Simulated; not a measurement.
# Molecular dynamics of FGaH4

Input:

```yaml
crystal:
  periodic: [false, false, false]
  atoms:
    - { symbol: Ga, position_ang: [-0.468, -0.2945, -0.4217] }
    - { symbol: F, position_ang: [0.4007, -0.1623, 1.5113] }
    - { symbol: H, position_ang: [0.0955, -1.5104, -1.1784] }
    - { symbol: H, position_ang: [-1.8851, 0.3138, -0.4174] }
    - { symbol: H, position_ang: [0.8574, 0.5855, 0.6746] }
    - { symbol: H, position_ang: [0.9995, 1.068, -0.1684] }
magnetization:
  spin_polarized: true
basis:
  gaussian: { orbitals: def2-SVP }
hamiltonian:
  xc: blyp
md:
  timestep: 0.5
  n_steps: 150
  ensemble: nve
  temperature: 1000.0
  initial_velocities: maxwell_boltzmann
  seed: 993825
```

Launched with:

```bash
$ dft run input.yaml --threads 1 --pin off --max-ram 2048MiB --backend cpu --events-out ev --progress --plain --runs-dir out
```

It starts from a rough guess of a transition structure, not a stationary point.

Output, in part (one step line in 2, the closing report, with atoms numbered from 0):

```
md step     0: t =     0.00 fs  T =  1000.0 K  F+E_penalty+E_count = -55151.30051641 eV  E_kin = 0.517040 eV  conserved = -55150.78347641 eV  (26 SCF iters)
md step     2: t =     1.00 fs  T =   886.9 K  F+E_penalty+E_count = -55151.24226283 eV  E_kin = 0.458555 eV  conserved = -55150.78370783 eV  (29 SCF iters)
md step     4: t =     2.00 fs  T =   638.5 K  F+E_penalty+E_count = -55151.11238303 eV  E_kin = 0.330116 eV  conserved = -55150.78226701 eV  (28 SCF iters)
md step     6: t =     3.00 fs  T =   445.2 K  F+E_penalty+E_count = -55151.01021045 eV  E_kin = 0.230174 eV  conserved = -55150.78003693 eV  (28 SCF iters)
md step     8: t =     4.00 fs  T =   529.3 K  F+E_penalty+E_count = -55151.05479931 eV  E_kin = 0.273668 eV  conserved = -55150.78113136 eV  (28 SCF iters)
md step    10: t =     5.00 fs  T =   788.4 K  F+E_penalty+E_count = -55151.19085441 eV  E_kin = 0.407631 eV  conserved = -55150.78322294 eV  (29 SCF iters)
md step    12: t =     6.00 fs  T =   983.8 K  F+E_penalty+E_count = -55151.29212339 eV  E_kin = 0.508648 eV  conserved = -55150.78347542 eV  (29 SCF iters)
md step    14: t =     7.00 fs  T =  1040.4 K  F+E_penalty+E_count = -55151.32085465 eV  E_kin = 0.537953 eV  conserved = -55150.78290185 eV  (29 SCF iters)
md step    16: t =     8.00 fs  T =   995.4 K  F+E_penalty+E_count = -55151.29697040 eV  E_kin = 0.514643 eV  conserved = -55150.78232768 eV  (30 SCF iters)
md step    18: t =     9.00 fs  T =   903.8 K  F+E_penalty+E_count = -55151.24923195 eV  E_kin = 0.467323 eV  conserved = -55150.78190897 eV  (27 SCF iters)
md step    20: t =    10.00 fs  T =   811.2 K  F+E_penalty+E_count = -55151.20108005 eV  E_kin = 0.419432 eV  conserved = -55150.78164756 eV  (30 SCF iters)
md step    22: t =    11.00 fs  T =   747.4 K  F+E_penalty+E_count = -55151.16797198 eV  E_kin = 0.386414 eV  conserved = -55150.78155804 eV  (29 SCF iters)
md step    24: t =    12.00 fs  T =   723.1 K  F+E_penalty+E_count = -55151.15553525 eV  E_kin = 0.373864 eV  conserved = -55150.78167114 eV  (29 SCF iters)
md step    26: t =    13.00 fs  T =   726.6 K  F+E_penalty+E_count = -55151.15766600 eV  E_kin = 0.375694 eV  conserved = -55150.78197204 eV  (29 SCF iters)
md step    28: t =    14.00 fs  T =   727.6 K  F+E_penalty+E_count = -55151.15845695 eV  E_kin = 0.376212 eV  conserved = -55150.78224477 eV  (28 SCF iters)
md step    30: t =    15.00 fs  T =   703.4 K  F+E_penalty+E_count = -55151.14579242 eV  E_kin = 0.363702 eV  conserved = -55150.78209076 eV  (28 SCF iters)
md step    32: t =    16.00 fs  T =   675.3 K  F+E_penalty+E_count = -55151.13085852 eV  E_kin = 0.349160 eV  conserved = -55150.78169890 eV  (28 SCF iters)
md step    34: t =    17.00 fs  T =   680.8 K  F+E_penalty+E_count = -55151.13393123 eV  E_kin = 0.352013 eV  conserved = -55150.78191857 eV  (23 SCF iters)
md step    36: t =    18.00 fs  T =   698.6 K  F+E_penalty+E_count = -55151.14355138 eV  E_kin = 0.361186 eV  conserved = -55150.78236506 eV  (24 SCF iters)
md step    38: t =    19.00 fs  T =   686.4 K  F+E_penalty+E_count = -55151.13705537 eV  E_kin = 0.354915 eV  conserved = -55150.78214080 eV  (25 SCF iters)
md step    40: t =    20.00 fs  T =   668.1 K  F+E_penalty+E_count = -55151.12699982 eV  E_kin = 0.345434 eV  conserved = -55150.78156629 eV  (24 SCF iters)
md step    42: t =    21.00 fs  T =   706.5 K  F+E_penalty+E_count = -55151.14662248 eV  E_kin = 0.365269 eV  conserved = -55150.78135356 eV  (24 SCF iters)
md step    44: t =    22.00 fs  T =   825.7 K  F+E_penalty+E_count = -55151.20869173 eV  E_kin = 0.426906 eV  conserved = -55150.78178552 eV  (23 SCF iters)
md step    46: t =    23.00 fs  T =   975.4 K  F+E_penalty+E_count = -55151.28699716 eV  E_kin = 0.504338 eV  conserved = -55150.78265945 eV  (24 SCF iters)
md step    48: t =    24.00 fs  T =  1059.2 K  F+E_penalty+E_count = -55151.33078900 eV  E_kin = 0.547651 eV  conserved = -55150.78313825 eV  (25 SCF iters)
md step    50: t =    25.00 fs  T =  1034.0 K  F+E_penalty+E_count = -55151.31688254 eV  E_kin = 0.534595 eV  conserved = -55150.78228722 eV  (25 SCF iters)
md step    52: t =    26.00 fs  T =   988.6 K  F+E_penalty+E_count = -55151.29268066 eV  E_kin = 0.511164 eV  conserved = -55150.78151652 eV  (24 SCF iters)
md step    54: t =    27.00 fs  T =   996.7 K  F+E_penalty+E_count = -55151.29765561 eV  E_kin = 0.515338 eV  conserved = -55150.78231791 eV  (24 SCF iters)
md step    56: t =    28.00 fs  T =   988.9 K  F+E_penalty+E_count = -55151.29391727 eV  E_kin = 0.511276 eV  conserved = -55150.78264079 eV  (24 SCF iters)
md step    58: t =    29.00 fs  T =   930.5 K  F+E_penalty+E_count = -55151.26304286 eV  E_kin = 0.481120 eV  conserved = -55150.78192285 eV  (23 SCF iters)
md step    60: t =    30.00 fs  T =   894.4 K  F+E_penalty+E_count = -55151.24381690 eV  E_kin = 0.462459 eV  conserved = -55150.78135780 eV  (24 SCF iters)
md step    62: t =    31.00 fs  T =   943.3 K  F+E_penalty+E_count = -55151.26931488 eV  E_kin = 0.487714 eV  conserved = -55150.78160076 eV  (25 SCF iters)
md step    64: t =    32.00 fs  T =  1047.8 K  F+E_penalty+E_count = -55151.32427352 eV  E_kin = 0.541738 eV  conserved = -55150.78253564 eV  (24 SCF iters)
md step    66: t =    33.00 fs  T =  1105.2 K  F+E_penalty+E_count = -55151.35453226 eV  E_kin = 0.571434 eV  conserved = -55150.78309852 eV  (24 SCF iters)
md step    68: t =    34.00 fs  T =  1064.8 K  F+E_penalty+E_count = -55151.33271951 eV  E_kin = 0.550551 eV  conserved = -55150.78216822 eV  (25 SCF iters)
md step    70: t =    35.00 fs  T =  1018.6 K  F+E_penalty+E_count = -55151.30833977 eV  E_kin = 0.526672 eV  conserved = -55150.78166783 eV  (25 SCF iters)
md step    72: t =    36.00 fs  T =  1014.2 K  F+E_penalty+E_count = -55151.30701850 eV  E_kin = 0.524356 eV  conserved = -55150.78266212 eV  (25 SCF iters)
md step    74: t =    37.00 fs  T =   966.1 K  F+E_penalty+E_count = -55151.28208127 eV  E_kin = 0.499538 eV  conserved = -55150.78254350 eV  (25 SCF iters)
md step    76: t =    38.00 fs  T =   883.2 K  F+E_penalty+E_count = -55151.23812884 eV  E_kin = 0.456651 eV  conserved = -55150.78147766 eV  (26 SCF iters)
md step    78: t =    39.00 fs  T =   876.1 K  F+E_penalty+E_count = -55151.23400233 eV  E_kin = 0.452968 eV  conserved = -55150.78103406 eV  (25 SCF iters)
md step    80: t =    40.00 fs  T =   994.2 K  F+E_penalty+E_count = -55151.29575837 eV  E_kin = 0.514052 eV  conserved = -55150.78170634 eV  (25 SCF iters)
md step    82: t =    41.00 fs  T =  1160.7 K  F+E_penalty+E_count = -55151.38303933 eV  E_kin = 0.600123 eV  conserved = -55150.78291640 eV  (26 SCF iters)
md step    84: t =    42.00 fs  T =  1245.6 K  F+E_penalty+E_count = -55151.42711963 eV  E_kin = 0.644000 eV  conserved = -55150.78311976 eV  (26 SCF iters)
md step    86: t =    43.00 fs  T =  1234.4 K  F+E_penalty+E_count = -55151.42009835 eV  E_kin = 0.638258 eV  conserved = -55150.78184080 eV  (26 SCF iters)
md step    88: t =    44.00 fs  T =  1247.2 K  F+E_penalty+E_count = -55151.42673405 eV  E_kin = 0.644859 eV  conserved = -55150.78187471 eV  (25 SCF iters)
md step    90: t =    45.00 fs  T =  1284.1 K  F+E_penalty+E_count = -55151.44676835 eV  E_kin = 0.663910 eV  conserved = -55150.78285862 eV  (26 SCF iters)
md step    92: t =    46.00 fs  T =  1252.0 K  F+E_penalty+E_count = -55151.42975969 eV  E_kin = 0.647325 eV  conserved = -55150.78243475 eV  (26 SCF iters)
md step    94: t =    47.00 fs  T =  1185.5 K  F+E_penalty+E_count = -55151.39444278 eV  E_kin = 0.612937 eV  conserved = -55150.78150616 eV  (26 SCF iters)
md step    96: t =    48.00 fs  T =  1183.2 K  F+E_penalty+E_count = -55151.39304043 eV  E_kin = 0.611745 eV  conserved = -55150.78129576 eV  (26 SCF iters)
md step    98: t =    49.00 fs  T =  1268.5 K  F+E_penalty+E_count = -55151.43790698 eV  E_kin = 0.655885 eV  conserved = -55150.78202209 eV  (26 SCF iters)
md step   100: t =    50.00 fs  T =  1359.9 K  F+E_penalty+E_count = -55151.48608659 eV  E_kin = 0.703118 eV  conserved = -55150.78296884 eV  (24 SCF iters)
md step   102: t =    51.00 fs  T =  1363.0 K  F+E_penalty+E_count = -55151.48736844 eV  E_kin = 0.704746 eV  conserved = -55150.78262203 eV  (26 SCF iters)
md step   104: t =    52.00 fs  T =  1318.8 K  F+E_penalty+E_count = -55151.46352475 eV  E_kin = 0.681869 eV  conserved = -55150.78165615 eV  (25 SCF iters)
md step   106: t =    53.00 fs  T =  1312.6 K  F+E_penalty+E_count = -55151.46123358 eV  E_kin = 0.678670 eV  conserved = -55150.78256403 eV  (25 SCF iters)
md step   108: t =    54.00 fs  T =  1263.8 K  F+E_penalty+E_count = -55151.43660779 eV  E_kin = 0.653427 eV  conserved = -55150.78318089 eV  (25 SCF iters)
md step   110: t =    55.00 fs  T =  1109.3 K  F+E_penalty+E_count = -55151.35572105 eV  E_kin = 0.573550 eV  conserved = -55150.78217124 eV  (25 SCF iters)
md step   112: t =    56.00 fs  T =   949.6 K  F+E_penalty+E_count = -55151.27210584 eV  E_kin = 0.490972 eV  conserved = -55150.78113366 eV  (25 SCF iters)
md step   114: t =    57.00 fs  T =   899.8 K  F+E_penalty+E_count = -55151.24637360 eV  E_kin = 0.465214 eV  conserved = -55150.78115953 eV  (25 SCF iters)
md step   116: t =    58.00 fs  T =   957.2 K  F+E_penalty+E_count = -55151.27708360 eV  E_kin = 0.494893 eV  conserved = -55150.78219026 eV  (25 SCF iters)
md step   118: t =    59.00 fs  T =  1010.3 K  F+E_penalty+E_count = -55151.30529263 eV  E_kin = 0.522342 eV  conserved = -55150.78295072 eV  (26 SCF iters)
md step   120: t =    60.00 fs  T =   987.2 K  F+E_penalty+E_count = -55151.29249791 eV  E_kin = 0.510428 eV  conserved = -55150.78206982 eV  (26 SCF iters)
md step   122: t =    61.00 fs  T =   971.9 K  F+E_penalty+E_count = -55151.28408324 eV  E_kin = 0.502511 eV  conserved = -55150.78157203 eV  (25 SCF iters)
md step   124: t =    62.00 fs  T =  1006.3 K  F+E_penalty+E_count = -55151.30301583 eV  E_kin = 0.520310 eV  conserved = -55150.78270582 eV  (26 SCF iters)
md step   126: t =    63.00 fs  T =   986.8 K  F+E_penalty+E_count = -55151.29293340 eV  E_kin = 0.510211 eV  conserved = -55150.78272215 eV  (26 SCF iters)
md step   128: t =    64.00 fs  T =   903.6 K  F+E_penalty+E_count = -55151.24892500 eV  E_kin = 0.467221 eV  conserved = -55150.78170365 eV  (26 SCF iters)
md step   130: t =    65.00 fs  T =   862.1 K  F+E_penalty+E_count = -55151.22689719 eV  E_kin = 0.445756 eV  conserved = -55150.78114150 eV  (26 SCF iters)
md step   132: t =    66.00 fs  T =   926.2 K  F+E_penalty+E_count = -55151.26042829 eV  E_kin = 0.478874 eV  conserved = -55150.78155380 eV  (26 SCF iters)
md step   134: t =    67.00 fs  T =  1049.2 K  F+E_penalty+E_count = -55151.32501142 eV  E_kin = 0.542490 eV  conserved = -55150.78252144 eV  (25 SCF iters)
md step   136: t =    68.00 fs  T =  1130.3 K  F+E_penalty+E_count = -55151.36704257 eV  E_kin = 0.584416 eV  conserved = -55150.78262619 eV  (25 SCF iters)
md step   138: t =    69.00 fs  T =  1165.7 K  F+E_penalty+E_count = -55151.38428769 eV  E_kin = 0.602733 eV  conserved = -55150.78155471 eV  (25 SCF iters)
md step   140: t =    70.00 fs  T =  1250.2 K  F+E_penalty+E_count = -55151.42848531 eV  E_kin = 0.646420 eV  conserved = -55150.78206507 eV  (26 SCF iters)
md step   142: t =    71.00 fs  T =  1333.7 K  F+E_penalty+E_count = -55151.47286027 eV  E_kin = 0.689570 eV  conserved = -55150.78329022 eV  (25 SCF iters)
md step   144: t =    72.00 fs  T =  1296.1 K  F+E_penalty+E_count = -55151.45296870 eV  E_kin = 0.670146 eV  conserved = -55150.78282233 eV  (25 SCF iters)
md step   146: t =    73.00 fs  T =  1178.2 K  F+E_penalty+E_count = -55151.39086710 eV  E_kin = 0.609151 eV  conserved = -55150.78171595 eV  (25 SCF iters)
md step   148: t =    74.00 fs  T =  1100.5 K  F+E_penalty+E_count = -55151.35030829 eV  E_kin = 0.569001 eV  conserved = -55150.78130760 eV  (25 SCF iters)
md step   150: t =    75.00 fs  T =  1109.7 K  F+E_penalty+E_count = -55151.35570335 eV  E_kin = 0.573769 eV  conserved = -55150.78193403 eV  (26 SCF iters)
Total energy: -55151.35600413 eV, -2026.7749502201 hartree
Atom 0 at    -0.528817    -0.284206    -0.599469 Å, force    -0.331916     0.172687     1.158839 eV/Å
Atom 1 at     0.692003    -0.162025     2.055305 Å, force    -0.645867     1.123359     0.496711 eV/Å
Atom 2 at    -0.162023    -1.756945    -0.581948 Å, force     0.067261    -1.015992    -0.184413 eV/Å
Atom 3 at    -1.795428     0.206923     0.210114 Å, force    -0.187140     0.067207    -0.148744 eV/Å
Atom 4 at     0.292852     0.585853     2.525435 Å, force     0.556885    -1.123921    -0.741844 eV/Å
Atom 5 at     0.448222     0.703872    -1.200216 Å, force     0.540776     0.776659    -0.580549 eV/Å
Dipole moment:    -0.092716     0.285146     0.259066 e Å
```

All steps were run. The conserved energy stayed within 0.57 meV per atom of its start (net change 0.26 meV per atom), so the integration is sound. A run of 0.075 ps of so small a system gives no equilibrium averages. The orbitals stay closed-shell, which can raise the energy where a bond breaks towards radicals; this wasn't checked here.

The step under study would form Ga1–H6, F2–H5 and break Ga1–F2, H5–H6. These pairs go: Ga1–H6 2.02 → 1.51 Å, F2–H5 1.21 → 0.97 Å, Ga1–F2 2.12 → 2.92 Å, H5–H6 0.98 → 3.73 Å. In the last frame they stand as after the step (other bonds may differ from the relaxed reactants and products). It ends as FH + GaH3. Pairs count as bonded within 1.25 times the sum of covalent radii (0.12 Å more for H–H).

Last frame:

```xyz
6
Properties=species:S:1:pos:R:3
Ga -0.529 -0.284 -0.600
F 0.692 -0.162 2.055
H -0.162 -1.757 -0.582
H -1.795 0.207 0.210
H 0.293 0.586 2.525
H 0.448 0.704 -1.200
```

Run time: 4 min on 1 thread of Intel(R) Xeon(R) Platinum 8375C CPU @ 2.90GHz (Ice Lake), with other jobs on the host, peak memory 0.13 GiB.
